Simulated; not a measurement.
Isoelectronic series with 42 electrons, each ion in its NIST ground configuration. Calculated with a radial shooting solver on a logarithmic mesh with Libxc functionals: Dirac Kohn-Sham, PBEsol, spin-unpolarised, spherical densities, finite nucleus; open shells fill j = l - 1/2 first; Fermi nuclear charge, rms radius of each element as measured or else 0.836 A^(1/3) + 0.57 fm. Total energies (hartree) and orbital eigenvalues (eV):

ion    configuration  E (hartree)      4d5/2      4d3/2
Pu52+       [Kr] 4d6  -27703.7027  -3035.991  -3101.628
Bk55+       [Kr] 4d6  -29922.4650  -3355.329  -3432.527
Fm58+       [Kr] 4d6  -32263.6191  -3690.362  -3780.608
Lr61+       [Kr] 4d6  -34736.5164  -4041.113  -4146.023
Sg64+       [Kr] 4d6  -37351.6522  -4407.606  -4528.935
Mt67+       [Kr] 4d6  -40119.6031  -4789.873  -4929.522

Cost: 6 timed runs behind this needed 0.15 to 0.16 s of wall time each (median 0.15 s), on one thread (processor not recorded).
